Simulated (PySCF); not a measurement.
C₄H₁₀O₃S.
SMILES with atom numbers: `[CH3:1][C:2]([CH3:3])([CH3:4])[S:5](=[O:6])(=[O:7])[OH:8]` (hydrogens: H9, H10, H11 on C1; H12, H13, H14 on C3; H15, H16, H17 on C4; H18 on O8)

Theory: PBE0-D3(BJ)/def2-SVP geometry optimisation, gas phase in PySCF.

Question: What internal coordinates does the optimisation give?

Answer: 
```tsv
bond	length (pm)	order
C1–C2, C2–C3, C2–C4	152.4	single
C2–S5	182.2	single
S5=O6	145.8	double
S5=O7	144.8	double
S5–O8	163.3	single
C1–H9 and 8 like bonds	110.0	single
O8–H18	96.9	single
```

Bonds in one row agree within 1 pm and their mean is given. Orders are formal, as drawn. A selection of angles:
```tsv
angle	degrees
C1–C2–C3	111.7
C1–C2–S5	108.0
C3–C2–S5	104.8
C2–S5–O6	109.6
C2–S5–O8	101.9
O6–S5–O7	121.4
O6–S5–O8	106.2
O7–S5–O8	107.1
H18–O8–S5	106.2
```

Dihedral angles: C1–C2–S5–O6 50° (synclinal); H18–O8–S5–C2 112° (anticlinal). The mirror-image conformer, all signs reversed, is as good.

The O–S distances run from 1.448 Å (S5=O7, drawn double) to 1.633 Å (S5–O8, drawn single), a spread of 0.185 Å. S5 (sulfonyl sulfur) is distorted tetrahedral (angles from 101.9° to 121.4°). O8 (hydroxyl oxygen) is bent (angle 106.2°). Of the pairs four or more bonds apart, O8···H16 is among the closest relative to their van der Waals radii: 2.62 Å, 96 % of the sum of Bondi's values.

Not checked by PBE0-D3(BJ)/def2-SVP frequencies. The numbers are those of one conformer (C2–S5–O8–H 112°).

Hardware: one thread of an x86-64 server, shared host. Cost: 94 s wall. This is the geometry optimisation.
